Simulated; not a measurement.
The numbers below are computed, except where a source is named.
The zirconium ion Zr4+, 36 electrons, occupied as [Ar] 3d10 4s2 4p5.75 5s0.25 (fractional occupations, a model configuration). Code: a radial shooting solver on a logarithmic mesh with Libxc functionals. Model: Dirac Kohn-Sham, LDA (Slater exchange, Perdew-Wang correlation), spin-unpolarised, spherical densities, finite nucleus; open shells fill j = l - 1/2 first; Fermi nuclear charge, rms radius 4.2694 fm.

Unscreened Slater integrals over Kohn-Sham orbitals (eV). Large and small components are both included.

F0(5s1/2,5s1/2): 9.1153
F0(5s1/2,4p3/2): 11.141
G1(5s1/2,4p3/2): 1.0629
F0(5s1/2,4p1/2): 11.177
G1(5s1/2,4p1/2): 1.0323
F0(5s1/2,4s1/2): 11.323
G0(5s1/2,4s1/2): 0.69995
F0(4p3/2,4p3/2): 18.582
F2(4p3/2,4p3/2): 9.8212
F0(4p3/2,4p1/2): 18.766
G2(4p3/2,4p1/2): 9.9016
F0(4p3/2,4s1/2): 19.519
G1(4p3/2,4s1/2): 13.215
F0(4p1/2,4p1/2): 18.958
F0(4p1/2,4s1/2): 19.740
G1(4p1/2,4s1/2): 13.465
F0(4s1/2,4s1/2): 20.644

The run behind this took 0.09 s on one thread (processor not recorded).
